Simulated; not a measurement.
Values are calculated unless marked as measured or tabulated.
Ru II, configuration [Ar] 3d10 4s1 4p6 4d7 4f1 (not the ground configuration). Level of theory: Dirac Kohn-Sham, PBE, spin-unpolarised, spherical densities, point nucleus; open shells fill j = l - 1/2 first (a radial shooting solver on a logarithmic mesh with Libxc functionals).

Spin-orbit splittings of the eigenvalues, e(l+1/2) - e(l-1/2), with zeta = 2 splitting/(2l+1) and mean radii in bohr:

shell  occ.  splitting (eV)   zeta (eV)  <r> j=l-1/2  <r> j=l+1/2
2p        6           130.9       87.30       0.1236       0.1284
3p        6           22.23       14.82       0.3955       0.4061
3d       10           4.331       1.732       0.3818       0.3853
4p        6           3.486       2.324        1.092        1.121
4d        7          0.3934      0.1574        1.483        1.498
4f        1      0.00005239  0.00001497        8.529        8.529
5p        0          0.3319      0.2213        3.341        3.428
5d        0         0.02135    0.008538        5.943        5.977

Time and hardware: the calculation behind this took 0.21 s on one thread (processor not recorded).
